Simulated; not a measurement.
Reaction (formal exchange of groups at a C–Ge bond): `[CH3][GeH]([SH])[Cl]` + `CC(C)CS` → `CC(C)(C)CS` + `[SH][GeH2][Cl]`

Isolated molecules relaxed with PBE0-D4/def2-TZVP; ΔE leaves out vibrations. CCSD(T)/CBS is the MP2 limit (def2-TZVPP, def2-QZVPP) plus CCSD(T) − MP2 in def2-TZVPP, frozen cores. Functionals use def2-TZVPP. B3LYP here is the variant with VWN-RPA as its local correlation; programs differ in this. For Ge outer-core shells are correlated without core-valence functions, which leaves a few kJ/mol of doubt a bond. Scalar relativity is left out up to krypton. One conformer a species, not always the lowest.

```csv
level,ΔE (kJ/mol),difference from CCSD(T)/CBS
PBE-D4,37.5,1.2
r2SCAN-D4,37.6,1.3
PBE0-D4,37.1,0.8
B3LYP-D4,38.5,2.2
ωB97X-V,34.7,-1.6
ωB97M-V,35.1,-1.2
B2PLYP,40.9,4.6
PBE,41.3,5.0
r2SCAN,38.7,2.4
PBE0,40.3,4.0
B3LYP,44.4,8.1
HF/def2-TZVPP,43.7,7.4
MP2/def2-TZVPP,35.7,-0.6
SCS-MP2/def2-TZVPP,36.2,-0.1
CCSD/def2-TZVPP,36.9,0.6
CCSD(T)/def2-TZVPP,35.4,-0.9
HF/def2-QZVPP,43.1,6.8
MP2/def2-QZVPP,36.1,-0.2
SCS-MP2/def2-QZVPP,36.7,0.4
HF/CBS(def2),43.0,6.7
MP2/CBS(def2),36.7,0.4
CCSD/CBS(def2),37.8,1.5
CCSD(T)/CBS,36.3,0
```

Largest T1 diagnostic among the species: 0.010.

The D4 term adds −5.9 kJ/mol with B3LYP and −3.2 kJ/mol with PBE0; it sums over pairs of atoms, weighted by their polarisabilities, and B3LYP, whose exchange is more repulsive, gets the larger term. In def2-TZVPP, CCSD(T) changes the Hartree–Fock value by −8.2 kJ/mol (the triples alone add −1.5 kJ/mol) and MP2 changes it by −7.9 kJ/mol.

CCSD(T)/CBS has its own doubt, a few kJ/mol and more with outer-core shells, so smaller differences from it don't rank the levels.

Wall times of runs on species here (6 to 18 atoms): PBE-D4/def2-TZVPP single point (4 runs), 1.9 to 24 s each on 2 threads, plus one NVIDIA H100 GPU for 2 of the runs; PBE0-D4/def2-TZVP vibrational analysis (2 runs), 33 to 61 s each on 2 threads, plus one NVIDIA H100 GPU for one of the runs. The processor was AMD EPYC 7R13 (where recorded). Some hosts and some GPUs were shared with other jobs. The program was a development build.
